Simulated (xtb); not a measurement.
xtb input (GFN2-xTB):

```bash
xtb mol.xyz --gfn 2 --ohess tight --chrg 0 --uhf 1
```
mol.xyz:
```
17

C      2.74030324    -0.01074124    -0.54378828
C      1.28369549     0.26520458    -0.58868133
C      0.44520090    -0.24216876     0.57897111
C     -1.02119358     0.11146764     0.50032873
C     -1.55242123     0.95907994     1.31358735
C     -1.82892124    -0.64758873    -0.48140499
H      3.29595474     0.43024038    -1.37948454
H      2.91324050    -1.10823981    -0.46239472
H      0.89949591    -0.17910264    -1.58988229
H      1.12351404     1.39426913    -0.68861008
H      0.55043574    -1.30069432     0.62298327
H      0.88499503     0.13537376     1.47721293
H     -2.65313759     1.18644423     1.34016121
H     -0.94700374     1.52202505     2.09684855
H     -2.91654039    -0.40544936    -0.43812365
H     -1.71642664    -1.75939400    -0.32358923
H     -1.53615149    -0.39711113    -1.54161458
```

Output:

```
           -------------------------------------------------
          |                Calculation Setup                |
           -------------------------------------------------

           -------------------------------------------------
          |                 G F N 2 - x T B                 |
           -------------------------------------------------

        Reference                      10.1021/acs.jctc.8b01176
      * Hamiltonian:
        H0-scaling (s, p, d)           1.850000    2.230000    2.230000
        zeta-weighting                 0.500000
      * Dispersion:
        s8                             2.700000
        a1                             0.520000
        a2                             5.000000
        s9                             5.000000
      * Repulsion:
        kExp                           1.500000    1.000000
        rExp                           1.000000
      * Coulomb:
        alpha                          2.000000
        third order                    shell-resolved
        anisotropic                    true
        a3                             3.000000
        a5                             4.000000
        cn-shift                       1.200000
        cn-exp                         4.000000
        max-rad                        5.000000

          ...................................................
          :                      SETUP                      :
          :.................................................:
          :  # basis functions                  35          :
          :  # atomic orbitals                  35          :
          :  # shells                           23          :
          :  # electrons                        35          :
          :  max. iterations                   250          :
          :  Hamiltonian                  GFN2-xTB          :
          :  restarted?                      false          :
          :  GBSA solvation                  false          :
          :  PC potential                    false          :
          :  electronic temp.          300.0000000     K    :
          :  accuracy                    1.0000000          :
          :  -> integral cutoff          0.2500000E+02      :
          :  -> integral neglect         0.1000000E-07      :
          :  -> SCF convergence          0.1000000E-05 Eh   :
          :  -> wf. convergence          0.1000000E-03 e    :
          :  Broyden damping             0.4000000          :
          :  net charge                          0          :
          :  unpaired electrons                  1          :
          ...................................................

 iter      E             dE          RMSdq      gap      omega  full diag
   1    -18.5613403 -0.185613E+02  0.316E+00    3.90       0.0  T
   2    -18.5998047 -0.384644E-01  0.188E+00    3.70       1.0  T
   3    -18.5980401  0.176455E-02  0.102E+00    3.68       1.0  T
   4    -18.6028977 -0.485760E-02  0.494E-01    3.67       1.0  T
   5    -18.6045485 -0.165080E-02  0.717E-02    3.68       1.0  T
   6    -18.6045564 -0.786448E-05  0.413E-02    3.69       1.0  T
[...]
          |               Frequency Printout                |
           -------------------------------------------------
 projected vibrational frequencies (cm⁻¹)
eigval :       -0.00    -0.00     0.00     0.00     0.00     0.00
Molecule has no symmetry elements
It seems to be the C1 point group
eigval :       48.24    83.01   112.72   127.45   191.23   299.35
eigval :      385.71   432.58   518.75   540.76   702.24   781.07
eigval :      862.31   885.66   892.12   951.48   970.30  1010.09
eigval :     1040.88  1092.42  1138.19  1193.60  1245.04  1259.43
eigval :     1284.00  1295.89  1399.08  1404.62  1421.26  1473.96
eigval :     1476.39  1481.89  1490.66  1717.99  2952.84  2967.89
eigval :     2983.89  2994.29  3002.89  3018.73  3050.26  3102.32
eigval :     3124.96  3132.99  3171.88
 reduced masses (amu)
   1:  9.76   2:  9.85   3:  9.87   4: 10.13   5:  9.86   6:  9.52   7:  5.19   8:  8.08
   9:  1.43  10:  3.10  11:  8.99  12:  8.09  13:  7.43  14:  7.18  15:  7.95  16:  6.60
  17:  1.94  18:  1.80  19:  4.56  20:  6.79  21:  4.98  22:  9.88  23:  5.00  24:  4.68
  25:  4.57  26:  4.97  27:  9.53  28:  4.11  29:  3.14  30:  2.87  31:  7.02  32:  4.13
  33:  2.98  34:  2.49  35:  2.60  36:  2.10  37:  2.20  38:  1.72  39:  1.86  40: 11.28
  41:  1.73  42:  1.70  43:  1.90  44:  1.61  45:  1.91  46:  1.54  47:  1.68  48:  1.51
  49:  2.09  50:  1.43  51:  2.14
 IR intensities (km·mol⁻¹)
   1:  0.02   2:  0.05   3:  0.03   4:  0.03   5:  0.03   6:  0.07   7:  0.14   8:  0.17
   9:  0.15  10:  0.31  11:  0.14  12:  1.38  13:  0.72  14:  1.32  15: 22.16  16: 32.89
  17:  3.09  18:  4.38  19:  1.36  20: 10.95  21: 19.77  22:  0.75  23:  0.15  24:  4.05
  25:  2.17  26:  1.78  27:  0.62  28:  0.97  29:  1.25  30:  2.70  31: 19.44  32:  1.37
  33:  4.44  34:  2.84  35:  5.83  36:  1.90  37:  1.09  38:  4.13  39:  2.43  40: 20.37
  41: 21.69  42: 11.19  43: 50.15  44: 37.04  45: 37.11  46: 32.06  47: 30.59  48: 19.77
  49: 53.99  50: 21.95  51: 43.31
 Raman intensities (Ä⁴*amu⁻¹)
   1:  0.00   2:  0.00   3:  0.00   4:  0.00   5:  0.00   6:  0.00   7:  0.00   8:  0.00
   9:  0.00  10:  0.00  11:  0.00  12:  0.00  13:  0.00  14:  0.00  15:  0.00  16:  0.00
  17:  0.00  18:  0.00  19:  0.00  20:  0.00  21:  0.00  22:  0.00  23:  0.00  24:  0.00
  25:  0.00  26:  0.00  27:  0.00  28:  0.00  29:  0.00  30:  0.00  31:  0.00  32:  0.00
  33:  0.00  34:  0.00  35:  0.00  36:  0.00  37:  0.00  38:  0.00  39:  0.00  40:  0.00
  41:  0.00  42:  0.00  43:  0.00  44:  0.00  45:  0.00  46:  0.00  47:  0.00  48:  0.00
  49:  0.00  50:  0.00  51:  0.00
 output can be read by thermo (or use thermo option).
 writing <g98.out> molden fake output.
 recommended (thermochemical) frequency scaling factor: 1.0
           -------------------------------------------------
          |             Thermodynamic Functions             |
           -------------------------------------------------

c1  symmetry found (for desy threshold:  0.10E+00) used in thermo

          ...................................................
          :                      SETUP                      :
          :.................................................:
          :  # frequencies                          45      :
          :  # imaginary freq.                       0      :
          :  linear?                             false      :
          :  only rotor calc.                    false      :
          :  symmetry                               c1      :
          :  rotational number                       1      :
          :  scaling factor                  1.0000000      :
          :  rotor cutoff                   50.0000000 cm⁻¹ :
          :  imag. cutoff                  -20.0000000 cm⁻¹ :
          :.................................................:

    mode    ω/cm⁻¹     T·S(HO)/kcal·mol⁻¹    T·S(FR)/kcal·mol⁻¹   T·S(vib)
   ------------------------------------------------------------------------
       1     48.24    -1.45746 ( 46.42%)    -1.06668 ( 53.58%)    -1.24808
       2     83.01    -1.13844 ( 88.37%)    -0.90608 ( 11.63%)    -1.11141
       3    112.72    -0.96048 ( 96.27%)    -0.81552 (  3.73%)    -0.95508
       4    127.45    -0.88972 ( 97.69%)    -0.77916 (  2.31%)    -0.88716
       5    191.23    -0.66066 ( 99.53%)    -0.65903 (  0.47%)    -0.66065
       6    299.35    -0.42353 ( 99.92%)    -0.52632 (  0.08%)    -0.42361
Note: The following floating-point exceptions are signalling: IEEE_UNDERFLOW_FLAG IEEE_DENORMAL
normal termination of xtb
   ------------------------------------------------------------------------

   temp. (K)  partition function   enthalpy   heat capacity  entropy
                                   cal/mol     cal/K/mol   cal/K/mol   J/K/mol
 298.15  VIB   307.                 3569.012     22.597     22.534
         ROT  0.181E+06              888.752      2.981     27.039
         INT  0.556E+08             4457.765     25.578     49.574
         TR   0.734E+27             1481.254      4.968     39.150
         TOT                        5939.0186    30.5465    88.7242   371.2219

       T/K    H(0)-H(T)+PV         H(T)/Eh          T*S/Eh         G(T)/Eh
   ------------------------------------------------------------------------
    298.15    0.946443E-02    0.156892E+00    0.421557E-01    0.114736E+00
   ------------------------------------------------------------------------

         :::::::::::::::::::::::::::::::::::::::::::::::::::::
         ::                  THERMODYNAMIC                  ::
         :::::::::::::::::::::::::::::::::::::::::::::::::::::
         :: total free energy         -18.226561373481 Eh   ::
         ::.................................................::
         :: total energy              -18.341297865850 Eh   ::
         :: zero point energy           0.147427775528 Eh   ::
         :: G(RRHO) w/o ZPVE           -0.032691283159 Eh   ::
         :: G(RRHO) contrib.            0.114736492369 Eh   ::
         :::::::::::::::::::::::::::::::::::::::::::::::::::::

optimized geometry written to: xtbopt.xyz

           -------------------------------------------------
          | TOTAL ENERGY              -18.341297865850 Eh   |
          | TOTAL ENTHALPY            -18.184405661720 Eh   |
          | TOTAL FREE ENERGY         -18.226561373481 Eh   |
          | GRADIENT NORM               0.000667237563 Eh/α |
          | HOMO-LUMO GAP               3.067623833351 eV   |
           -------------------------------------------------

------------------------------------------------------------------------
------------------------------------------------------------------------
 total:
 SCF:
 ANC optimizer:
 analytical hessian:
```
